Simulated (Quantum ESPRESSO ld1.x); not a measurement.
Cm7+, 89 electrons, occupied as [Hg] 5f5 6p4 (the NIST ground configuration). Method: scalar-relativistic Kohn-Sham, LDA (Slater exchange, Perdew-Zunger correlation), spin-polarised, spherical densities, point nucleus; open shells are filled with parallel spins first; computed with ld1.x of Quantum ESPRESSO 7.5.

Unscreened Slater integrals over Kohn-Sham orbitals (hartree). They are taken over the spin-up orbitals. Empty in this configuration: 6d.

integral,value
"F0(5f,5f)",0.84630
"F2(5f,5f)",0.43273
"F4(5f,5f)",0.28648
"F6(5f,5f)",0.21172
"F0(5f,6p)",0.67708
"F2(5f,6p)",0.30533
"G2(5f,6p)",0.18392
"G4(5f,6p)",0.14154
"F0(5f,6s)",0.75622
"G3(5f,6s)",0.23236
"F0(5f,5d)",0.95535
"F2(5f,5d)",0.47053
"F4(5f,5d)",0.30815
"G1(5f,5d)",0.56911
"G3(5f,5d)",0.35423
"G5(5f,5d)",0.25381
"F0(5f,6d)",0.57080
"F2(5f,6d)",0.21493
"F4(5f,6d)",0.11959
"G1(5f,6d)",0.10010
"G3(5f,6d)",0.086237
"G5(5f,6d)",0.068728
"F0(6p,6p)",0.60022
"F2(6p,6p)",0.33214
"F0(6p,6s)",0.64348
"G1(6p,6s)",0.40744
"F0(6p,5d)",0.72075
"F2(6p,5d)",0.25655
"G1(6p,5d)",0.075890
"G3(6p,5d)",0.074119
"F0(6p,6d)",0.52726
"F2(6p,6d)",0.27408
"G1(6p,6d)",0.31182
"G3(6p,6d)",0.20055
"F0(6s,6s)",0.70420
"F0(6s,5d)",0.82076
"G2(6s,5d)",0.14553
"F0(6s,6d)",0.55154
"G2(6s,6d)",0.17242
"F0(5d,5d)",1.1261
"F2(5d,5d)",0.59699
"F4(5d,5d)",0.40775
"F0(5d,6d)",0.59712
"F2(5d,6d)",0.16878
"F4(5d,6d)",0.080196
"G0(5d,6d)",0.033466
"G2(5d,6d)",0.044500
"G4(5d,6d)",0.038763
"F0(6d,6d)",0.48097
"F2(6d,6d)",0.26481
"F4(6d,6d)",0.18280

Derived for the open shells (J is the average intra-shell exchange parameter used in DFT+U). 5f: F4/F2 = 0.662, F6/F2 = 0.489, J = (286 F2 + 195 F4 + 250 F6)/6435 = 0.03614 hartree. 6p: J = F2/5 = 0.06643 hartree.

The run behind this took 2.3 s of wall time on one thread (processor not recorded).
